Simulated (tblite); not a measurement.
Record of a relaxation.

Compound: C₆H₉ClO₂Si.
SMILES with atom numbers: `[CH3:1]/[C:2]([CH:3]=[O:4])=[C:5](/[CH:6]=[O:7])[CH2:8][SiH2:9][Cl:10]` (hydrogens: H11, H12, H13 on C1; H14 on C3; H15 on C6; H16, H17 on C8; H18, H19 on Si9)

Computed with GFN2-xTB (tblite), gas phase: L-BFGS steps from a force-field or distance-geometry start until the largest atomic force falls under 0.01 eV/Å. 9 of its 134 geometries are shown.

Step 0: E = -865.5078 eV, largest atomic force 4.754 eV/Å
```
atom  x, y, z in Å  |  force x, y, z in eV/Å
C1     -1.587   -1.176   -0.556   -2.845  -0.642   0.456
C2     -1.222    0.200   -0.141    0.053  -0.678  -0.159
C3     -2.149    1.279   -0.371   -3.830  -1.627  -2.298
O4     -3.241    0.984   -0.944    2.494   1.339   1.500
C5     -0.041    0.362    0.456    0.831   0.179   0.725
C6      0.389    1.684    0.887    4.013  -0.969   1.883
O7      1.525    1.759    1.427   -2.255   0.253  -1.132
C8      0.900   -0.790    0.680   -1.073  -0.424   0.425
Si9     2.469   -0.413   -0.247    1.773  -0.050  -0.433
Cl10    2.674   -1.851   -1.742   -0.143   0.556   0.544
H11    -1.538   -1.931    0.266    0.170   0.736  -0.452
H12    -2.694   -1.132   -0.810    1.147  -0.167  -0.083
H13    -1.054   -1.567   -1.400    0.287   0.091  -0.369
H14    -1.969    2.311   -0.105    0.232   0.131   0.166
H15    -0.172    2.590    0.791   -0.606   0.294  -0.170
H16     1.074   -0.962    1.761   -0.008   0.349  -0.589
H17     0.497   -1.741    0.264    0.094   0.764   0.453
H18     2.474    0.907   -0.856   -0.048  -0.043  -0.282
H19     3.654   -0.503    0.632   -0.287  -0.090  -0.184
```

Step 17: E = -866.2473 eV, largest atomic force 0.166 eV/Å
```
atom  x, y, z in Å  |  force x, y, z in eV/Å
C1     -1.736   -1.211   -0.583    0.074   0.020  -0.011
C2     -1.274    0.141   -0.131   -0.069   0.019  -0.007
C3     -2.213    1.236   -0.411   -0.059   0.024   0.032
O4     -3.290    1.089   -0.936   -0.034  -0.080  -0.036
C5     -0.067    0.331    0.467   -0.035  -0.012  -0.015
C6      0.450    1.614    0.943    0.124   0.077  -0.044
O7      1.596    1.732    1.318    0.034   0.045  -0.068
C8      0.924   -0.749    0.681   -0.001  -0.069   0.035
Si9     2.571   -0.351   -0.232    0.029  -0.077  -0.144
Cl10    2.708   -1.794   -1.665    0.012   0.029   0.085
H11    -1.662   -1.949    0.217   -0.051   0.084  -0.021
H12    -2.770   -1.144   -0.921    0.109  -0.006   0.014
H13    -1.111   -1.553   -1.408   -0.066  -0.028  -0.030
H14    -1.896    2.247   -0.111    0.109   0.018   0.032
H15    -0.215    2.489    0.942   -0.090  -0.057   0.084
H16     1.169   -0.778    1.741    0.016  -0.007   0.099
H17     0.547   -1.722    0.396   -0.073  -0.073  -0.052
H18     2.564    0.888   -0.994   -0.009   0.040   0.023
H19     3.695   -0.508    0.680   -0.018   0.055   0.022
```

Step 33: E = -866.2874 eV, largest atomic force 0.130 eV/Å
```
atom  x, y, z in Å  |  force x, y, z in eV/Å
C1     -1.740   -1.200   -0.604    0.017  -0.056   0.007
C2     -1.264    0.143   -0.144   -0.073  -0.093  -0.005
C3     -2.196    1.248   -0.413    0.033  -0.045   0.074
O4     -3.286    1.107   -0.911    0.073   0.034   0.000
C5     -0.065    0.313    0.477   -0.068   0.009  -0.054
C6      0.451    1.602    0.933    0.080   0.007   0.102
O7      1.636    1.792    1.091    0.028  -0.012   0.022
C8      0.925   -0.770    0.687   -0.081   0.042   0.012
Si9     2.567   -0.330   -0.233   -0.056  -0.020  -0.042
Cl10    2.766   -1.840   -1.583    0.041  -0.029   0.040
H11    -1.722   -1.927    0.207   -0.034   0.040   0.013
H12    -2.761   -1.101   -0.972    0.076  -0.031  -0.013
H13    -1.109   -1.588   -1.405   -0.041   0.072   0.003
H14    -1.844    2.248   -0.110   -0.016   0.020  -0.039
H15    -0.272    2.396    1.174    0.003  -0.003  -0.020
H16     1.180   -0.808    1.747   -0.034  -0.001  -0.005
H17     0.530   -1.738    0.395    0.055   0.007  -0.036
H18     2.528    0.862   -1.062   -0.005   0.006  -0.051
H19     3.666   -0.399    0.718    0.003   0.052  -0.008
```

Step 50: E = -866.3299 eV, largest atomic force 0.100 eV/Å
```
atom  x, y, z in Å  |  force x, y, z in eV/Å
C1     -1.752   -1.195   -0.600   -0.016   0.049  -0.003
C2     -1.290    0.143   -0.109   -0.004  -0.001  -0.004
C3     -2.173    1.278   -0.398    0.028  -0.020  -0.006
O4     -3.255    1.184   -0.924    0.039   0.016   0.025
C5     -0.088    0.296    0.506    0.002  -0.003  -0.020
C6      0.465    1.560    0.986    0.009  -0.006   0.020
O7      1.661    1.755    1.005   -0.010   0.004  -0.002
C8      0.898   -0.796    0.643    0.000  -0.008   0.025
Si9     2.525   -0.276   -0.259    0.016  -0.001  -0.038
Cl10    2.959   -1.970   -1.316    0.044   0.024   0.014
H11    -1.798   -1.920    0.214   -0.001   0.044  -0.057
H12    -2.741   -1.090   -1.040    0.006  -0.002  -0.003
H13    -1.063   -1.569   -1.360   -0.094  -0.024   0.023
H14    -1.768    2.267   -0.114   -0.047  -0.027   0.014
H15    -0.226    2.319    1.382   -0.017   0.004  -0.038
H16     1.160   -0.919    1.694    0.003   0.005   0.044
H17     0.508   -1.740    0.281    0.045  -0.020  -0.019
H18     2.359    0.750   -1.280   -0.041  -0.037   0.010
H19     3.609   -0.068    0.683    0.038   0.003   0.015
```

Step 66: E = -866.3432 eV, largest atomic force 0.036 eV/Å
```
atom  x, y, z in Å  |  force x, y, z in eV/Å
C1     -1.788   -1.181   -0.612    0.000  -0.007  -0.009
C2     -1.283    0.138   -0.117   -0.028  -0.016   0.015
C3     -2.157    1.285   -0.384   -0.001   0.007   0.009
O4     -3.233    1.209   -0.925    0.002   0.009  -0.002
C5     -0.079    0.274    0.498   -0.020  -0.020  -0.003
C6      0.466    1.541    0.980   -0.007  -0.015  -0.010
O7      1.658    1.751    0.988    0.022   0.022  -0.002
C8      0.913   -0.813    0.640    0.005   0.004  -0.004
Si9     2.540   -0.267   -0.254   -0.009  -0.004   0.009
Cl10    3.101   -1.977   -1.218    0.010  -0.002   0.001
H11    -1.857   -1.904    0.200    0.007   0.008  -0.016
H12    -2.774   -1.038   -1.048    0.003  -0.011   0.011
H13    -1.125   -1.585   -1.376   -0.007  -0.012   0.003
H14    -1.762    2.264   -0.060   -0.003   0.015   0.008
H15    -0.232    2.290    1.381    0.004   0.013  -0.008
H16     1.162   -0.937    1.695    0.013  -0.008  -0.004
H17     0.543   -1.763    0.267   -0.008   0.016  -0.009
H18     2.272    0.684   -1.325    0.017  -0.001   0.002
H19     3.624    0.039    0.663    0.001   0.002   0.010
```

Step 83: E = -866.3464 eV, largest atomic force 0.039 eV/Å
```
atom  x, y, z in Å  |  force x, y, z in eV/Å
C1     -1.808   -1.181   -0.601    0.016   0.004   0.006
C2     -1.298    0.135   -0.105    0.002   0.006  -0.014
C3     -2.170    1.286   -0.359   -0.023   0.004   0.014
O4     -3.231    1.223   -0.930   -0.007   0.001  -0.001
C5     -0.082    0.271    0.488   -0.001  -0.001  -0.023
C6      0.469    1.545    0.945    0.013  -0.019   0.016
O7      1.662    1.754    0.944    0.000  -0.015  -0.011
C8      0.911   -0.819    0.611    0.023   0.025  -0.010
Si9     2.559   -0.259   -0.236    0.009  -0.028   0.015
Cl10    3.164   -1.974   -1.167    0.002  -0.002   0.002
H11    -1.846   -1.911    0.206   -0.016  -0.007  -0.027
H12    -2.807   -1.042   -1.012    0.025  -0.011   0.026
H13    -1.161   -1.571   -1.387   -0.019  -0.010   0.010
H14    -1.792    2.255    0.010   -0.016   0.015  -0.014
H15    -0.224    2.309    1.326    0.010  -0.016   0.003
H16     1.151   -0.975    1.664   -0.018   0.001  -0.002
H17     0.546   -1.758    0.207   -0.001   0.039   0.002
H18     2.334    0.677   -1.329   -0.001   0.005   0.009
H19     3.612    0.043    0.718    0.003   0.008  -0.002
```

Step 100: E = -866.3491 eV, largest atomic force 0.020 eV/Å
```
atom  x, y, z in Å  |  force x, y, z in eV/Å
C1     -1.824   -1.177   -0.587    0.002   0.001   0.004
C2     -1.309    0.143   -0.106    0.002   0.000  -0.009
C3     -2.201    1.284   -0.338   -0.003   0.001   0.005
O4     -3.258    1.214   -0.916   -0.004   0.009   0.017
C5     -0.079    0.282    0.456   -0.007  -0.003  -0.001
C6      0.484    1.550    0.911   -0.013  -0.007  -0.011
O7      1.680    1.744    0.918    0.005   0.011   0.010
C8      0.911   -0.813    0.566    0.004   0.001  -0.003
Si9     2.594   -0.258   -0.208   -0.015  -0.011   0.005
Cl10    3.226   -1.984   -1.107    0.003   0.001   0.004
H11    -1.824   -1.912    0.217   -0.004  -0.002  -0.008
H12    -2.839   -1.050   -0.958    0.014   0.003   0.004
H13    -1.205   -1.560   -1.399   -0.010   0.002   0.005
H14    -1.847    2.253    0.057    0.001   0.003  -0.015
H15    -0.200    2.326    1.284    0.001  -0.013  -0.005
H16     1.108   -1.010    1.621    0.015   0.002   0.012
H17     0.547   -1.734    0.121    0.004  -0.004  -0.011
H18     2.408    0.669   -1.315    0.009   0.007  -0.009
H19     3.619    0.043    0.775   -0.003   0.000   0.006
```

Step 116: E = -866.3516 eV, largest atomic force 0.024 eV/Å
```
atom  x, y, z in Å  |  force x, y, z in eV/Å
C1     -1.849   -1.172   -0.576   -0.004  -0.011  -0.002
C2     -1.321    0.149   -0.113    0.001  -0.015   0.007
C3     -2.231    1.286   -0.305    0.004  -0.001  -0.018
O4     -3.333    1.198   -0.787    0.013   0.006   0.017
C5     -0.074    0.287    0.412    0.000   0.006  -0.007
C6      0.485    1.552    0.874    0.016   0.018  -0.002
O7      1.681    1.751    0.892   -0.007  -0.014  -0.006
C8      0.915   -0.811    0.501   -0.003   0.000   0.006
Si9     2.636   -0.256   -0.177   -0.008   0.012   0.003
Cl10    3.318   -2.000   -1.007    0.006   0.001  -0.002
H11    -1.815   -1.908    0.225    0.005  -0.005  -0.005
H12    -2.878   -1.048   -0.905   -0.002   0.006   0.001
H13    -1.263   -1.549   -1.413   -0.003  -0.007   0.002
H14    -1.842    2.266    0.022   -0.008   0.010  -0.005
H15    -0.204    2.325    1.243    0.008   0.001   0.000
H16     1.075   -1.056    1.554   -0.010  -0.015   0.001
H17     0.564   -1.710    0.003   -0.004  -0.006   0.008
H18     2.522    0.652   -1.309   -0.006   0.017   0.002
H19     3.606    0.053    0.859    0.001  -0.001   0.002
```

Step 133: E = -866.3528 eV, largest atomic force 0.010 eV/Å
```
atom  x, y, z in Å  |  force x, y, z in eV/Å
C1     -1.861   -1.173   -0.568   -0.002  -0.002   0.003
C2     -1.326    0.149   -0.117    0.001  -0.005  -0.004
C3     -2.240    1.285   -0.295    0.004  -0.002   0.001
O4     -3.369    1.187   -0.712    0.005   0.003  -0.003
C5     -0.072    0.288    0.392    0.001   0.000  -0.003
C6      0.494    1.552    0.849    0.000   0.003  -0.002
O7      1.691    1.738    0.883    0.002  -0.003   0.004
C8      0.913   -0.815    0.476    0.004   0.003  -0.003
Si9     2.649   -0.247   -0.151   -0.006  -0.001  -0.001
Cl10    3.352   -1.981   -0.987    0.003   0.001  -0.003
H11    -1.799   -1.913    0.228    0.001   0.000   0.003
H12    -2.900   -1.052   -0.866   -0.001   0.000   0.003
H13    -1.298   -1.546   -1.423   -0.003   0.003   0.003
H14    -1.832    2.274   -0.023   -0.002   0.002  -0.004
H15    -0.189    2.339    1.197   -0.009  -0.001   0.004
H16     1.046   -1.089    1.525    0.002  -0.003   0.002
H17     0.571   -1.700   -0.051   -0.004   0.002  -0.001
H18     2.565    0.673   -1.278    0.001   0.000  -0.002
H19     3.597    0.041    0.912    0.003   0.000   0.004
```

Task: Summarise the path.

Result: The energy falls by 0.8450 eV from step 0 to step 133; nine tenths of that is first reached at step 24. It falls at every step. The largest force goes from 4.754 to 0.010 eV/Å. Among the bonds C8–Si9 changes most, from 1.861 to 1.932 Å; the atoms move by 0.395 Å rms after alignment.

Task: Follow the three bonds and two angles with the largest change from start to end.

Result: 
| step | E above end (eV) | largest force (eV/Å) | C8–Si9 (Å) | C3=O4 (Å) | C1–H12 (Å) | H18–Si9–H19 (°) | C2–C3–H14 (°) |
| --- | --- | --- | --- | --- | --- | --- | --- |
| 0 | 0.8450 | 4.754 | 1.861 | 1.269 | 1.137 | 107.6 | 124.7 |
| 6 | 0.1812 | 0.256 | 1.918 | 1.209 | 1.090 | 112.9 | 116.3 |
| 12 | 0.1324 | 0.172 | 1.930 | 1.207 | 1.084 | 116.1 | 116.1 |
| 17 | 0.1055 | 0.166 | 1.925 | 1.207 | 1.090 | 115.1 | 116.6 |
| 23 | 0.0870 | 0.131 | 1.932 | 1.207 | 1.089 | 113.0 | 115.3 |
| 29 | 0.0728 | 0.109 | 1.937 | 1.207 | 1.087 | 113.6 | 116.2 |
| 35 | 0.0602 | 0.100 | 1.929 | 1.207 | 1.086 | 116.4 | 115.8 |
| 40 | 0.0481 | 0.148 | 1.934 | 1.207 | 1.089 | 117.6 | 115.5 |
| 46 | 0.0302 | 0.136 | 1.936 | 1.206 | 1.086 | 116.5 | 115.0 |
| 52 | 0.0202 | 0.090 | 1.930 | 1.207 | 1.085 | 116.2 | 115.1 |
| 58 | 0.0120 | 0.076 | 1.934 | 1.207 | 1.089 | 117.0 | 115.7 |
| 64 | 0.0099 | 0.033 | 1.935 | 1.207 | 1.087 | 117.7 | 115.3 |
| 69 | 0.0091 | 0.029 | 1.933 | 1.207 | 1.087 | 117.5 | 115.3 |
| 75 | 0.0082 | 0.040 | 1.935 | 1.206 | 1.088 | 117.6 | 115.3 |
| 81 | 0.0070 | 0.052 | 1.935 | 1.207 | 1.088 | 117.7 | 115.2 |
| 87 | 0.0052 | 0.029 | 1.933 | 1.206 | 1.087 | 118.2 | 115.5 |
| 93 | 0.0042 | 0.025 | 1.934 | 1.207 | 1.088 | 118.2 | 115.6 |
| 98 | 0.0038 | 0.021 | 1.933 | 1.206 | 1.087 | 118.2 | 115.5 |
| 104 | 0.0030 | 0.029 | 1.933 | 1.207 | 1.087 | 118.0 | 115.5 |
| 110 | 0.0018 | 0.033 | 1.933 | 1.206 | 1.088 | 118.0 | 115.8 |
| 116 | 0.0011 | 0.024 | 1.932 | 1.207 | 1.087 | 118.3 | 115.5 |
| 121 | 0.0007 | 0.025 | 1.930 | 1.206 | 1.087 | 118.3 | 115.7 |
| 127 | 0.0001 | 0.013 | 1.931 | 1.206 | 1.088 | 118.6 | 115.6 |
| 133 | 0.0000 | 0.010 | 1.932 | 1.206 | 1.088 | 118.6 | 115.6 |

The cost below is that of the whole relaxation. The run took 5.0 s on one thread of an Intel Xeon at 2.50 GHz, on a shared host.
